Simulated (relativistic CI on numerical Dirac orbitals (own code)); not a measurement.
## Sensitivity of the levels of Rg XLII to α and to the nuclear radius

Calculated at this level of theory: Dirac-Coulomb-Breit CI, orbitals from a KLI potential per configuration, derivatives by finite differences, unscaled Slater integrals, QED left out (own radial code, finite nucleus).

Configuration list (outside the closed core [Kr] 4d10 4f14 5s2): 5p6 5d2, 5p6 5d 5f, 5p5 5d3, 5p6 5f2, 5p4 5d4, 5p6 5d 6s, 5p6 5f 6s, 5p6 5d 6p. Levels of other configurations are missing.

With x = (α/α₀)² − 1 an excitation energy changes as ω = ω₀ + qx; K = 2q/ω₀ is the relative enhancement. Terms are leading LS components, so labels can repeat. The field-shift factor is F = δν/δ⟨r²⟩ for the transition from the lowest level.

Lowest level 5p6 5d2 3F_2.

```csv
Level,ω₀ (cm⁻¹),q (cm⁻¹),K,F (GHz/fm²)
5p6 5d2 3P_0,56586,6087,0.215,0.787
5p6 5d2 3F_3,306341,322400,2.1,107
5p6 5d2 3P_2,331519,322700,1.95,109
5p6 5d2 3P_1,340945,324100,1.9,108
5p6 5d2 1G_4,345711,323500,1.87,111
5p6 5d2 3F_4,634274,644300,2.03,215
5p6 5d2 1D_2,652413,645900,1.98,220
5p6 5d2 1S_0,706403,644900,1.83,222
5p5 5d3 3D°_2,1328264,91390,0.138,248
5p5 5d3 5D°_1,1345480,100700,0.15,252
5p5 5d3 3P°_0,1351313,90300,0.134,250
5p5 5d3 3F°_3,1364284,89970,0.132,250
5p5 5d3 5F°_3,1601275,407800,0.509,359
```

At this charge energies of transitions that change n are usually good to better than 1 %, and those within a shell (Δn = 0) to a few per cent.
